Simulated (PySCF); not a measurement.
C2H10Al2, singlet, at a GFN2-xTB geometry (such geometries of metal compounds can be far from the true shape); BLYP/6-31G in PySCF.

PySCF was given this input:
```python
from pyscf import gto, scf, dft

mol = gto.Mole()
mol.atom = '''
    Al    1.28736537   -0.01642584    0.22825477
    Al   -1.29083694    0.01525372    0.20781473
    C     0.02296813    1.65687461   -0.32912975
    H     0.89539828    2.29703449   -0.10511443
    H    -0.83691170    2.31832018   -0.11884823
    H     0.03035899    1.54625732   -1.43281829
    H     1.69750573   -0.02562045    1.72313156
    H     2.40877121   -0.02718069   -0.84858799
    C    -0.01765425   -1.65508046   -0.33835543
    H    -0.89351296   -2.29639794   -0.13170284
    H     0.83879701   -2.31768363   -0.11796905
    H    -0.00747711   -1.53853160   -1.44141118
    H    -1.72472561    0.01643009    1.69600003
    H    -2.39495672    0.03184494   -0.88667205
'''
mol.basis = '6-31g'
mol.verbose = 4
mol.build()

mf = dft.RKS(mol)
mf.xc = 'blyp'
mf.conv_tol = 1e-4
mf.kernel()
```

The log (banner, timings and long lists left out):

```
PySCF version 2.14.0

[INPUT] verbose = 4
[INPUT] num. atoms = 14
[INPUT] num. electrons = 48
[INPUT] charge = 0
[INPUT] spin (= nelec alpha-beta = 2S) = 0
[INPUT] symmetry False subgroup None
[INPUT] Mole.unit = angstrom
[INPUT] Symbol           X                Y                Z      unit          X                Y                Z       unit  Magmom
[INPUT]  1 Al     1.287365370000  -0.016425840000   0.228254770000 AA    2.432767971549  -0.031040338966   0.431339001926 Bohr   0.0
[INPUT]  2 Al    -1.290836940000   0.015253720000   0.207814730000 AA   -2.439328288072   0.028825353181   0.392712924350 Bohr   0.0
[INPUT]  3 C      0.022968130000   1.656874610000  -0.329129750000 AA    0.043403475293   3.131039235646  -0.621965086947 Bohr   0.0
[INPUT]  4 H      0.895398280000   2.297034490000  -0.105114430000 AA    1.692057521607   4.340766084780  -0.198637484440 Bohr   0.0
[INPUT]  5 H     -0.836911700000   2.318320180000  -0.118848230000 AA   -1.581533903444   4.380990209252  -0.224590605089 Bohr   0.0
[INPUT]  6 H      0.030358990000   1.546257320000  -1.432818290000 AA    0.057370176518   2.922002852904  -2.707634154368 Bohr   0.0
[INPUT]  7 H      1.697505730000  -0.025620450000   1.723131560000 AA    3.207820924580  -0.048415633688   3.256246724995 Bohr   0.0
[INPUT]  8 H      2.408771210000  -0.027180690000  -0.848587990000 AA    4.551917883637  -0.051364059977  -1.603598893695 Bohr   0.0
[INPUT]  9 C     -0.017654250000  -1.655080460000  -0.338355430000 AA   -0.033361697435  -3.127648783519  -0.639399095459 Bohr   0.0
[INPUT] 10 H     -0.893512960000  -2.296397940000  -0.131702840000 AA   -1.688494783149  -4.339563179615  -0.248882297427 Bohr   0.0
[INPUT] 11 H      0.838797010000  -2.317683630000  -0.117969050000 AA    1.585096623004  -4.379787304088  -0.222929195675 Bohr   0.0
[INPUT] 12 H     -0.007477110000  -1.538531600000  -1.441411180000 AA   -0.014129690103  -2.907403357989  -2.723872363086 Bohr   0.0
[INPUT] 13 H     -1.724725610000   0.016430090000   1.696000030000 AA   -3.259259042923   0.031048370302   3.204975563954 Bohr   0.0
[INPUT] 14 H     -2.394956720000   0.031844940000  -0.886672050000 AA   -4.525812280987   0.060178215053  -1.675567336807 Bohr   0.0

nuclear repulsion = 210.896521607881
number of shells = 44
number of NR pGTOs = 176
number of NR cGTOs = 64
basis = 6-31g
ecp = {}

******** <class 'pyscf.dft.rks.RKS'> ********
method = RKS
initial guess = minao
damping factor = 0
level_shift factor = 0
DIIS = <class 'pyscf.scf.diis.CDIIS'>
diis_start_cycle = 1
diis_space = 8
diis_damp = 0
SCF conv_tol = 0.0001
SCF conv_tol_grad = None
SCF max_cycles = 50
direct_scf = True
direct_scf_tol = 1e-13
XC library pyscf.dft.libxc version 7.1.2
    S. Lehtola, C. Steigemann, M. J. T. Oliveira, and M. A. L. Marques,  SoftwareX 7, 1–5 (2018)
XC functionals = blyp
    A. D. Becke,  Phys. Rev. A 38, 3098 (1988)
    C. Lee, W. Yang, and R. G. Parr,  Phys. Rev. B 37, 785 (1988)
    B. Miehlich, A. Savin, H. Stoll, and H. Preuss,  Chem. Phys. Lett. 157, 200 (1989)
radial grids:
    Treutler-Ahlrichs [JCP 102, 346 (1995); DOI:10.1063/1.469408] (M4) radial grids

becke partition: Becke, JCP 88, 2547 (1988); DOI:10.1063/1.454033
pruning grids: <function nwchem_prune>
grids dens level: 3
symmetrized grids: False
atomic radii adjust function: <function treutler_atomic_radii_adjust>
small_rho_cutoff = 0
Set gradient conv threshold to 0.01
Initial guess from minao.
tot grids = 164680
init E= -566.734541212945
  HOMO = -0.308348765226467  LUMO = -0.0434860693687444  gap/eV = 7.20728
cycle= 1 E= -566.7988291071  delta_E= -0.0643  |g|= 0.587  |ddm|= 2.98
  HOMO = -0.18993700920208  LUMO = 0.00460133145060171  gap/eV = 5.29366
cycle= 2 E= -566.690295826367  delta_E= 0.109  |g|= 0.837  |ddm|= 1.31
  HOMO = -0.240925459997209  LUMO = -0.0192383182897642  gap/eV = 6.03241
cycle= 3 E= -566.893354816605  delta_E= -0.203  |g|= 0.0842  |ddm|= 0.845
  HOMO = -0.249540430834709  LUMO = -0.0164072269430924  gap/eV = 6.34388
cycle= 4 E= -566.896191306539  delta_E= -0.00284  |g|= 0.0103  |ddm|= 0.169
  HOMO = -0.250620621777295  LUMO = -0.0174254968252074  gap/eV = 6.34556
cycle= 5 E= -566.896241845043  delta_E= -5.05e-05  |g|= 0.0028  |ddm|= 0.0264
  HOMO = -0.24952100118942  LUMO = -0.0169986341171582  gap/eV = 6.32726
Extra cycle  E= -566.8962434778  delta_E= -1.63e-06  |g|= 0.00222  |ddm|= 0.0112
converged SCF energy = -566.8962434778
```
